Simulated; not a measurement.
Coulomb parameter of the 6d shell of neutral darmstadtium in the model configuration [Rn] 5f14 6d9 7s1, as a second difference U = [E(n + 0.5) + E(n - 0.5) - 2 E(n)] / (0.5)^2 with all orbitals relaxed. "Bare": the charge of the atom changes with n. "Screened": the 7s shell takes up the change at fixed total charge, which measures U(6d,6d) + U(7s,7s) - 2 U(6d,7s). All-electron calculation, Dirac Kohn-Sham, PBE, spin-unpolarised, spherical densities, finite nucleus; open shells are shared between the two j in proportion to 2j + 1; Fermi nuclear charge, rms radius 6.05 fm (estimated from 0.836 A^(1/3) + 0.57 fm). Program: a radial shooting solver on a logarithmic mesh with Libxc functionals.

case                   configuration  E - E(n) (eV)
start              [Rn] 5f14 6d9 7s1          0.000
bare +0.5        [Rn] 5f14 6d9.5 7s1         -1.902
bare -0.5        [Rn] 5f14 6d8.5 7s1          4.035
screened +0.5  [Rn] 5f14 6d9.5 7s0.5          1.131
screened -0.5  [Rn] 5f14 6d8.5 7s1.5         -1.038

U(bare) = 8.533 eV, U(screened by 7s) = 0.373 eV. The step up makes a negative ion, whose loosely bound charge lowers the bare value.

Time and hardware: 5 timed runs behind this took 0.19 to 0.2 s of wall time each (median 0.2 s), on one thread (processor not recorded).
